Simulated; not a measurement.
Gas-phase electronic energies from the program, PBE0-D4/def2-TZVP geometries. CCSD(T)/CBS adds triple-zeta CCSD(T) − MP2 to the extrapolated MP2 energy (def2 sets, frozen cores). DFT in def2-TZVPP. HSE06 is defined as in plane-wave codes. For Ga, V outer-core shells are correlated without core-valence functions, which leaves a few kJ/mol of doubt a bond. Scalar relativity is left out up to krypton. Each species was taken in one conformer, which may not be the lowest.

Reaction (redistribution): `[NH]=[V]([F])([F])[Cl]` + `[CH3][Ga]([OH])[OH]` → `[CH3][V](=[NH])([F])[Cl]` + `[OH][Ga]([OH])[F]`

```tsv
level	ΔE (kcal/mol)
LDA (SPW92)	19.5
revPBE-D4	18.1
revPBE	18.1
HSE06	15.0
```

(1) What does CCSD(T)/CBS give? (An estimate is asked.)

Largest T1 diagnostic among the species: 0.031, so the coupled-cluster value is less sure than usual.

## Answers

(1) The program gave: +12.5 kcal/mol. The listed levels differ from it by 7.0, 5.6, 5.6, 2.5 kcal/mol.

At CCSD(T), def2-SVP lies −1.9 kcal/mol from the extrapolated value and def2-TZVPP −1.1 kcal/mol. From PBE to PBE0 (25 % exact exchange), in def2-TZVPP and without D4, ΔE moves by −3.3 kcal/mol. Leaving LDA and LC-ωPBE aside and taking each functional with its dispersion term where it has one, the values, not all of them listed here, spread over 6.7 kcal/mol, from BHLYP-D4 to PBE-D4. LDA lies +1.1 kcal/mol from PBE without D4.

CCSD(T)/CBS has its own doubt, a few kJ/mol and more with outer-core shells, so smaller differences from it don't rank the levels.

Wall times of runs on species here (6 to 9 atoms): revPBE-D4/def2-TZVPP single point (4 runs), 1.1 to 3.2 s each on 2 to 4 threads; LC-wPBE/def2-TZVPP single point, 3.7 s on 4 threads; CCSD(T)/def2-SVP single point (4 runs), 3.7 to 40 s each on 2 to 4 threads; CCSD(T)/def2-TZVPP single point (4 runs), 51 s to 6 min each on 2 to 4 threads. They ran on Arm Neoverse V1 or Intel Xeon Platinum 8488C (where recorded). Some hosts were shared with other jobs. The program was a development build.
